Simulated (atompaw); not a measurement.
Scattering properties, PAW (atompaw) potential for N (Z = 7)

atompaw 4.2.0.5 input, output lines left out:

```
N 7
GGA-PBE loggrid 1500 logderivrange -4 5 226
2 2 0 0 0 0
2 1 2.5
0 0 0
c
v
v
1
1.70 1.50 1.50 1.65
y
-0.15
n
y
-0.6
n
custom polynom gramschmidtortho sinc
bessel
1.70
0.95
1.70
1.70
```

The phase is arctan(r·u′/u) with u = r·R(r), unwrapped; energies in Ry, scanned from -4 to 5 Ry. A pole is an energy at which the radial function vanishes at the test radius. The pseudo phase is shifted by a multiple of π to meet the all-electron one at the reference energy, and phase errors are pseudo minus all-electron; the curves can meet again beyond the range given. Levels narrower than the energy grid can be missing from the lists of poles.

| channel | radius (bohr) | reference energy (Ry) | poles, all-electron | poles, pseudo | unbroken range about the reference energy with phases within 0.05 rad | phase error 1 Ry above the reference energy (rad) |
| --- | --- | --- | --- | --- | --- | --- |
| s | 1.70 | -1.84 | -0.41 | -0.41, 1.27 | below 1.2 | -0.000 |
| p | 1.70 | -0.99 | 0.27 | 0.27 | below 4.1 | +0.000 |

Phases in the p channel:

```tsv
E (Ry)	all-electron	pseudo
-4.00	1.215	1.216
-3.76	1.197	1.197
-3.52	1.175	1.175
-3.28	1.149	1.149
-3.04	1.117	1.117
-2.80	1.076	1.076
-2.56	1.022	1.022
-2.32	0.949	0.949
-2.08	0.843	0.843
-1.84	0.678	0.678
-1.60	0.406	0.406
-1.36	-0.031	-0.031
-1.12	-0.554	-0.554
-0.88	-0.955	-0.955
-0.64	-1.200	-1.200
-0.40	-1.352	-1.352
-0.16	-1.453	-1.453
0.08	-1.525	-1.525
0.32	-1.581	-1.581
0.56	-1.627	-1.627
0.80	-1.665	-1.665
1.04	-1.700	-1.700
1.28	-1.732	-1.732
1.52	-1.763	-1.762
1.76	-1.794	-1.792
2.00	-1.825	-1.824
2.24	-1.859	-1.856
2.48	-1.895	-1.892
2.72	-1.936	-1.931
2.96	-1.983	-1.975
3.20	-2.038	-2.027
3.44	-2.105	-2.088
3.68	-2.188	-2.163
3.92	-2.294	-2.256
4.16	-2.432	-2.375
4.40	-2.613	-2.528
4.64	-2.845	-2.722
4.88	-3.119	-2.958
```

Timing: the atompaw run behind this took 0.3 s (wall time) on one thread (processor not recorded).
